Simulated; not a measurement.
Results of a calculation; reference values are marked as such.
Rf7+, 97 electrons, occupied as [Rn] 5f11. Code: a radial shooting solver on a logarithmic mesh with Libxc functionals. Model: non-relativistic Kohn-Sham, TPSS, spin-polarised, spherical densities, point nucleus; open shells are filled with parallel spins first (spin-orbit coupling, left out, can overturn this in heavy ions); meta-GGA in the generalised Kohn-Sham scheme; relativity is left out, which matters for an element this heavy.

Radial electron density D(r) = 4 pi r^2 rho(r):

```
   r/bohr * D(r) (the largest magnitude, 198, reaches the edge; | marks zero)
0.0006475 |*
0.0007478 |*
0.0008705 | *
 0.001005 | *
  0.00117 |  *
 0.001352 |   *
 0.001574 |    *
 0.001817 |     *
 0.002099 |       *
 0.002443 |         *
 0.002822 |            *
 0.003285 |               *
 0.003794 |                  *
 0.004416 |                     *
   0.0051 |                         *
 0.005938 |                            *
 0.006857 |                                *
  0.00792 |                                  *
  0.00922 |                                    *
  0.01065 |                                     *
   0.0124 |                                    *
  0.01432 |                                   *
  0.01667 |                                  *
  0.01925 |                                  *
  0.02241 |                                    *
  0.02588 |                                       *
  0.02988 |                                            *
  0.03479 |                                                 *
  0.04018 |                                                     *
  0.04677 |                                                      *
  0.05402 |                                                    *
  0.06289 |                                                *
  0.07263 |                                               *
  0.08455 |                                                 *
  0.09764 |                                                    *
   0.1128 |                                                      *
   0.1313 |                                                   *
   0.1516 |                                            *
   0.1765 |                                      *
   0.2038 |                                      *
   0.2373 |                                         *
   0.2741 |                                         *
    0.319 |                                 *
   0.3685 |                      *
   0.4255 |                *
   0.4954 |               *
   0.5721 |                *
    0.666 |               *
   0.7692 |           *
   0.8955 |        *
    1.034 |     *
    1.204 |   *
     1.39 |  *
    1.606 | *
    1.869 |*
    2.159 *
    2.513 *
    2.903 *
    3.379 *
    3.902 *
```

D(r) has 5 maxima, at r = 0.0110, 0.0449, 0.111, 0.251, 0.586 bohr, and minima at 0.0183, 0.0726, 0.188, 0.472 bohr, inside which lie 1.90, 11.42, 31.40, 62.03 electrons.

The calculation behind this needed 0.25 s (wall time) on one thread (processor not recorded).
